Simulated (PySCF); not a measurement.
## Identify the compound

The spectra below were simulated for a compound C$_{6}$H$_{6}$FOP.

¹H NMR (600 MHz, computed): δ 7.75 (m, 1H), 7.46 (m, 1H), 7.46 (m, 1H), 4.14 (s, 3H).

¹³C{¹H} NMR (computed): δ 207.4 (C), 205.5 (C), 137.6 (CH), 123.8 (CH), 120.5 (CH), 59.6 (CH3).

PySCF 2.14.0 with density-fitted response routines calculation with shieldings: GIAO PBE0/pcSseg-1 and GFN2-xTB geometry; relativity neglected, fast rotation and ring inversion assumed for equivalent nuclei, a single conformation, in vacuum.

Referencing at the same level of theory: TMS for ¹H (31.72 ppm), ¹³C (186.93 ppm).

Which candidate is it?
A. C/C(F)=P\c1ccoc1
B. COc1cccc(F)p1
C. COc1cccpc1F

Results:

B. 

1. 6 carbon signals for 6 carbons: no two carbons are equivalent.
2. Carbon types of the structure: 2 × C, 3 × CH, 1 × CH3, which accounts for all hydrogens.
3. δC 207.4: aromatic carbon bearing fluorine; the electronegative substituent deshields the carbon that carries it.
4. δC 205.5: aromatic carbon bearing oxygen; σ withdrawal by the attached heteroatom moves it downfield of the ring CH carbons.
5. δC 137.6, 123.8, 120.5: aromatic CH.
6. δH 7.75, 7.46, 7.46: hydrogen on an aromatic CH; ring-current deshielding.
7. δH 4.14: hydrogen on a methyl carbon bonded to O; its carbon carries O, hence the downfield position.

The others: COc1cccpc1F has carbons computed at 200.2, 159.7, 151.8, 135.8, 118.5, 55.1; C/C(F)=P\c1ccoc1 has carbons computed at 240.9, 152.4, 148.4, 126.6, 122.2, 26.5.

Splittings by ¹⁹F and ³¹P in the carbon and heteronuclear signals aren't shown, as no couplings were computed. Shifts are as computed. Against solution values, carbons near 30 ppm lie about +3 ppm off and those near 130 ppm about +5 ppm. Of 1211 compounds with measured shifts, 218 miss one by over three times the rms of a fit or turn the order of signals round; such compounds aren't used in these exercises. No couplings were computed; multiplicities are counted from neighbouring protons, with m where these are inequivalent, close in shift, in a saturated or five-membered ring or joined by F or P, and br s for small geminal =CH2 splittings.

Time and hardware: 3 timed runs behind this (PBE0/pcSseg-1 NMR shielding; inputs of 15 atoms) took 26 to 89 s of wall time each, on one thread of Arm Neoverse V1 or Intel Xeon Platinum 8488C (where recorded). Some hosts were shared, so the times are rough.
